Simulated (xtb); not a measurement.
xtb input (GFN1-xTB):

```bash
xtb mol.xyz --gfn 1 --opt tight --chrg 2 --uhf 0
```
mol.xyz:
```
2

Hg    -0.00000000    -0.00000000    -1.35891405
Hg     0.00000000     0.00000000     1.35891405
```

Output:

```
           -------------------------------------------------
          |                Calculation Setup                |
           -------------------------------------------------

           -------------------------------------------------
          |                 G F N 1 - x T B                 |
           -------------------------------------------------

        Reference                      10.1021/acs.jctc.7b00118
      * Hamiltonian:
        H0-scaling (s, p, d)           1.850000    2.250000    2.000000
        zeta-weighting                 0.000000
      * Dispersion:
        s8                             2.400000
        a1                             0.630000
        a2                             5.000000
        s9                             0.000000
      * Repulsion:
        kExp                           1.500000
        rExp                           1.000000
      * Coulomb:
        alpha                          2.000000
        third order                    atomic
        anisotropic                    false
      * Halogen bond correction:
        rad-scale                      1.300000
        damping                        0.440000

          ...................................................
          :                      SETUP                      :
          :.................................................:
          :  # basis functions                   8          :
          :  # atomic orbitals                   8          :
          :  # shells                            4          :
          :  # electrons                         2          :
          :  # halogen bonds                     0          :
          :  max. iterations                   250          :
          :  Hamiltonian                  GFN1-xTB          :
          :  restarted?                      false          :
          :  GBSA solvation                  false          :
          :  PC potential                    false          :
          :  electronic temp.          300.0000000     K    :
          :  accuracy                    1.0000000          :
          :  -> integral cutoff          0.2500000E+02      :
          :  -> integral neglect         0.1000000E-07      :
          :  -> SCF convergence          0.1000000E-05 Eh   :
          :  -> wf. convergence          0.2000000E-04 e    :
          :  Broyden damping             0.4000000          :
          :  net charge                          2          :
          :  unpaired electrons                  0          :
          ...................................................

 iter      E             dE          RMSdq      gap      omega  full diag
   1     -0.5721035 -0.572104E+00  0.164E-01    4.44       0.0  T
   2     -0.5721036 -0.244577E-07  0.980E-02    4.44       1.0  T
   3     -0.5721036 -0.135302E-07  0.680E-06    4.44   10399.4  T
   4     -0.5721036  0.888178E-15  0.394E-11    4.44  100000.0  T

   *** convergence criteria satisfied after 4 iterations ***

[...]
         #    Occupation            Energy/Eh            Energy/eV
      -------------------------------------------------------------
         1        2.0000           -1.0214768             -27.7958 (HOMO)
         2                         -0.8382453             -22.8098 (LUMO)
         3                         -0.5911893             -16.0871
         4                         -0.5911893             -16.0871
         5                         -0.5077913             -13.8177
         6                         -0.3998249             -10.8798
       ...                                ...                  ...
         8                          1.5101247              41.0926
      -------------------------------------------------------------
                  HL-Gap            0.1832315 Eh            4.9860 eV
             Fermi-level           -0.9298610 Eh          -25.3028 eV

 SCC (total)                   0 d,  0 h,  0 min,  0.001 sec
 SCC setup                      ...        0 min,  0.000 sec (  8.490%)
 Dispersion                     ...        0 min,  0.000 sec (  1.897%)
 classical contributions        ...        0 min,  0.000 sec (  0.791%)
 integral evaluation            ...        0 min,  0.000 sec ( 31.792%)
 iterations                     ...        0 min,  0.000 sec ( 15.205%)
 molecular gradient             ...        0 min,  0.000 sec ( 33.156%)
 printout                       ...        0 min,  0.000 sec (  7.155%)

         :::::::::::::::::::::::::::::::::::::::::::::::::::::
         ::                     SUMMARY                     ::
         :::::::::::::::::::::::::::::::::::::::::::::::::::::
         :: total energy              -0.574245293168 Eh    ::
         :: gradient norm              0.000000307149 Eh/a0 ::
         :: HOMO-LUMO gap              4.985983290158 eV    ::
         ::.................................................::
         :: SCC energy                -0.578602308279 Eh    ::
         :: -> electrostatic           0.495435390672 Eh    ::
         :: repulsion energy           0.004807633935 Eh    ::
         :: dispersion energy         -0.000450618824 Eh    ::
         :: halogen bond corr.         0.000000000000 Eh    ::
         :: add. restraining           0.000000000000 Eh    ::
         :: total charge               2.000000000000 e     ::
         :::::::::::::::::::::::::::::::::::::::::::::::::::::

           -------------------------------------------------
          |                Property Printout                |
           -------------------------------------------------

    * Orbital Energies and Occupations

         #    Occupation            Energy/Eh            Energy/eV
      -------------------------------------------------------------
         1        2.0000           -1.0214768             -27.7958 (HOMO)
         2                         -0.8382453             -22.8098 (LUMO)
         3                         -0.5911893             -16.0871
         4                         -0.5911893             -16.0871
         5                         -0.5077913             -13.8177
         6                         -0.3998249             -10.8798
         7                         -0.3998249             -10.8798
         8                          1.5101247              41.0926
      -------------------------------------------------------------
                  HL-Gap            0.1832315 Eh            4.9860 eV
             Fermi-level           -0.9298610 Eh          -25.3028 eV

  Mulliken/CM5 charges         n(s)   n(p)   n(d)
     1Hg    1.00000  1.00000   0.990  0.010  0.000
     2Hg    1.00000  1.00000   0.990  0.010  0.000

Wiberg/Mayer (AO) data.
largest (>0.10) Wiberg bond orders for each atom

 ---------------------------------------------------------------------------
     #   Z sym  total        # sym  WBO       # sym  WBO       # sym  WBO
 ---------------------------------------------------------------------------
     1  80 Hg   1.000 --     2 Hg   1.000
     2  80 Hg   1.000 --     1 Hg   1.000
 ---------------------------------------------------------------------------

Topologies differ in total number of bonds
Writing topology from bond orders to xtbtopo.mol

 dipole moment from electron density (au)
     X       Y       Z
   0.0000   0.0000  -0.0000  total (Debye):    0.000

           -------------------------------------------------
          |                Geometry Summary                 |
           -------------------------------------------------

      molecular mass/u    :      401.1983341
   center of mass at/Å    :        0.0000000       0.0000000       0.0000000
  moments of inertia/u·Å² :        0.0000000E+00   0.6539928E+03   0.6539928E+03
rotational constants/cm⁻¹ :             Infinity   0.2577648E-01   0.2577648E-01

 * 1 selected distances

     #   Z          #   Z                                           value/Å
     0   0          0   0                                         0.0000000 (max)

 * 0 distinct bonds (by element types)

   Z      Z             #   av. dist./Å        max./Å        min./Å

optimized geometry written to: xtbopt.xyz

           -------------------------------------------------
          | TOTAL ENERGY               -0.574245293168 Eh   |
          | GRADIENT NORM               0.000000307149 Eh/α |
          | HOMO-LUMO GAP               4.985983290158 eV   |
           -------------------------------------------------

------------------------------------------------------------------------
------------------------------------------------------------------------
 total:
 SCF:
 ANC optimizer:
Note: The following floating-point exceptions are signalling: IEEE_DIVIDE_BY_ZERO IEEE_DENORMAL
normal termination of xtb
```
